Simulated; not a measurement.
Ionisation ladder of americium, from Am LXXXIX to Am XCV. Each ion is in the ground configuration listed by NIST, and IE = E(next ion) - E(this ion), with E = 0 for the bare nucleus. All-electron calculation, scalar-relativistic Kohn-Sham, PBE, spin-unpolarised, spherical densities, point nucleus. Program: a radial shooting solver on a logarithmic mesh with Libxc functionals.

| species | configuration | E (hartree) | IE, Delta-SCF (eV) | -e(HOMO) (eV) | HOMO | <r> HOMO (bohr) | IE, NIST (eV) | kind | error (eV) |
|---|---|---|---|---|---|---|---|---|---|
| Am LXXXIX | [He] 2s2 2p3 | -16351.6325 | 29719 | 29496 | 2p | 0.0497 | 28500 | theory | +1219.2 |
| Am XC | [He] 2s2 2p2 | -15259.4710 | 30193 | 29969 | 2p | 0.0494 | 33700 | theory | -3507.0 |
| Am XCI | [He] 2s2 2p1 | -14149.8986 | 30666 | 30442 | 2p | 0.0492 | 34300 | theory | -3634.3 |
| Am XCII | [He] 2s2 | -13022.9540 | 35259 | 35053 | 2s | 0.0527 | 35100 | theory | +158.8 |
| Am XCIII | [He] 2s1 | -11727.2153 | 35683 | 35480 | 2s | 0.0526 | 35549 | theory | +133.4 |
| Am XCIV | [He] | -10415.8948 | 140869 | 139961 | 1s | 0.0129 | 139770 | theory | +1099.0 |
| Am XCV | 1s1 | -5239.0711 | 142562 | 141762 | 1s | 0.0129 | 142154 | theory | +408.9 |

Reference values: NIST Atomic Spectra Database (exp. = measured, semi-emp. = semi-empirical, theory = theoretical value adopted there). Errors are taken from the NIST values before rounding. The ionisation energy per charge of the ion left behind rises most, in proportion, at Am XCIV ([He]), from 383.69 to 1498.6 eV. Spin polarisation and multiplet splitting are left out, so open shells lie too high by an amount that depends on their filling. Spin-orbit splitting is averaged out at the scalar-relativistic level. Nuclear size, the Breit interaction and QED, all absent here, shift the 1s and 2s values of heavy ions.

Beside tabulated values, note that spin-unpolarised runs miss the spin-polarisation part of the exchange energy of open shells, and scalar-relativistic runs lack spin-orbit coupling.

Timing: 7 timed runs behind this needed 0.03 to 0.07 s of wall time each (median 0.06 s), on one thread (processor not recorded).
